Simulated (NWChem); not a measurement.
```json
[
 {"": "A", "SMILES": "[Si@@](CF)(F)(N)O", "formula": "CH5F2NOSi", "geometry optimised at": "PBE0/def2-SVP"},
 {"": "B", "SMILES": "O[Si](O)(F)[SiH3]", "formula": "Si2H5O2F", "geometry optimised at": "PBE0/def2-SVP"},
 {"": "C", "SMILES": "O[SiH2]O[SiH2]F", "formula": "Si2H5O2F", "geometry optimised at": "PBE0/def2-SVP"},
 {"": "D", "SMILES": "CO[Si](N)(F)F", "formula": "CH5F2NOSi", "geometry optimised at": "PBE0/def2-SVP"}
]
```

Question: Rank by dipole moment, lowest first, as NWChem gives it at M06-2X/def2-SVP. Flexible species stand in one conformer each, which need not be the lowest.

Answer: A (0.52 D), C (1.11 D), B (1.51 D), D (3.38 D)
